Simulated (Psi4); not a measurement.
Someone meant to run TPSS/def2-SV(P) run with Psi4 on BiCl3 (SMILES [Cl][Bi]([Cl])[Cl]), singlet, geometry from GFN2-xTB (such geometries of metal compounds can be far from the true shape) (core potentials on Bi).

Input for Psi4:
```
memory 2 GB

molecule mol {
0 1
  Bi   -0.004281   -0.000675    0.502838
  Cl   -1.831625   -0.993022   -0.835331
  Cl    0.065342    2.090491   -0.815044
  Cl    1.787184   -1.094175   -0.804658
units bohr
}

set basis def2-sv(p)
set reference rks

energy('tpss')
print_variables()
```

The log (banner, timings and long lists left out):

```
   => Loading Basis Set <=

    Name: DEF2-SV(P)
    Role: ORBITAL
    Keyword: BASIS

    !!!  WARNING: ECP capability is in beta. Please check occupations closely.  !!!

         ---------------------------------------------------------
                                   SCF
               by Justin Turney, Rob Parrish, Andy Simmonett
                          and Daniel G. A. Smith
                              RKS Reference
         ---------------------------------------------------------

  ==> Geometry <==

    Molecular point group: c1
    Full point group: C1

    Geometry (in Bohr), charge = 0, multiplicity = 1:

       Center              X                  Y                   Z               Mass
    ------------   -----------------  -----------------  -----------------  -----------------
         BI          -0.003759280015    -0.000592567876     0.441562441464   208.980399100000
         CL          -1.831103280015    -0.992939567876    -0.896606558536    34.968852682000
         CL           0.065863719985     2.090573432124    -0.876319558536    34.968852682000
         CL           1.787705719985    -1.094092567876    -0.865933558536    34.968852682000

  Running in c1 symmetry.

  Rotational constants: A =      0.17146  B =      0.17146  C =      0.13134 [cm^-1]
  Rotational constants: A =   5140.35981  B =   5140.35801  C =   3937.60338 [MHz]
  Nuclear repulsion =  713.844590130233883

  Charge       = 0
  Multiplicity = 1
  Electrons    = 74
  Nalpha       = 37
  Nbeta        = 37

  ==> Algorithm <==

  SCF Algorithm Type is DF.
  DIIS enabled.
  MOM disabled.
  Fractional occupation disabled.
  Guess Type is SAD.
  Energy threshold   = 1.00e-06
  Density threshold  = 1.00e-06
  Integral threshold = 1.00e-12

  ==> Primary Basis <==

  Basis Set: DEF2-SV(P)
    Blend: DEF2-SV(P)
    Number of shells: 34
    Number of basis functions: 80
    Number of Cartesian functions: 85
    Spherical Harmonics?: true
    Max angular momentum: 2

  Core potential: DEF2-SV(P)
    Number of shells: 4
    Number of ECP primitives: 18
    Number of ECP core electrons: 60
    Max angular momentum: 3

  ==> DFT Potential <==

   => LibXC <=

    Version 7.1.2
    S. Lehtola, C. Steigemann, M. J. T. Oliveira, and M. A. L. Marques,  SoftwareX 7, 1–5 (2018) (10.1016/j.softx.2017.11.002)

   => Composite Functional: TPSS <=

    TPSS Meta-GGA XC Functional

    J. Tao, et al., Phys. Rev. Lett., 91, 146401, 2003

    Deriv               =              1
[...]
   @DF-RKS iter   4: -1587.44329918043650   -3.39790e-03   3.32076e-04 DIIS/ADIIS
   @DF-RKS iter   5: -1587.44361472152150   -3.15541e-04   6.95683e-05 DIIS
   @DF-RKS iter   6: -1587.44362674079161   -1.20193e-05   2.76010e-05 DIIS
   @DF-RKS iter   7: -1587.44362889297804   -2.15219e-06   3.59010e-06 DIIS
   @DF-RKS iter   8: -1587.44362894153369   -4.85556e-08   4.68424e-07 DIIS
  Energy and wave function converged.

  ==> Post-Iterations <==

   Electrons on quadrature grid:
      Ntotal   =   73.9999744553 ; deviation = -2.554e-05

    Orbital Energies [Eh]
    ---------------------

    Doubly Occupied:

[...]
      37A     -0.155091

    Virtual:

[...]
      80A     55.157544

    Final Occupation by Irrep:
              A
    DOCC [    37 ]
    NA   [    37 ]
    NB   [    37 ]

  @DF-RKS Final Energy: -1587.44362894153369

   => Energetics <=

    Nuclear Repulsion Energy =            713.8445901302338825
    One-Electron Energy =               -3672.3556263411319378
    Two-Electron Energy =                1475.7205543199570457
    DFT Exchange-Correlation Energy =    -104.6531470505926791
    Empirical Dispersion Energy =           0.0000000000000000
    VV10 Nonlocal Energy =                  0.0000000000000000
    Total Energy =                      -1587.4436289415336887

Computation Completed

Properties will be evaluated at   0.000000,   0.000000,   0.000000 [a0]

Properties computed using the SCF density matrix

 Multipole Moments:

 ------------------------------------------------------------------------------------
     Multipole            Electronic (a.u.)      Nuclear  (a.u.)        Total (a.u.)
 ------------------------------------------------------------------------------------

 L = 1.  Multiply by 2.5417464519 to convert [e a0] to [Debye]
 Dipole X            :         -0.2967629            0.2954613           -0.0013016
 Dipole Y            :         -0.0469234            0.0465730           -0.0003504
 Dipole Z            :         34.8418002          -34.7046783            0.1371219
 Magnitude           :                                                    0.1371285

 ------------------------------------------------------------------------------------

  Variable Map:
  ----------------------------------------------------------------------------
[...]
  Array Variable Map:
  ----------------------------------------------------------------------------
[...]
[...]
```

Task: Why isn't this the intended calculation, and what should change?

Result: Units bohr was typed over coordinates in ångström. The run ends without an error, but with the wrong result: -1587.44363 Eh against -1594.92442 Eh for the correct input (7.48 Eh). Signs: nuclear repulsion 713.84 Eh in place of 377.75 Eh. Mend: drop the line.
```diff
-units bohr
 }
```
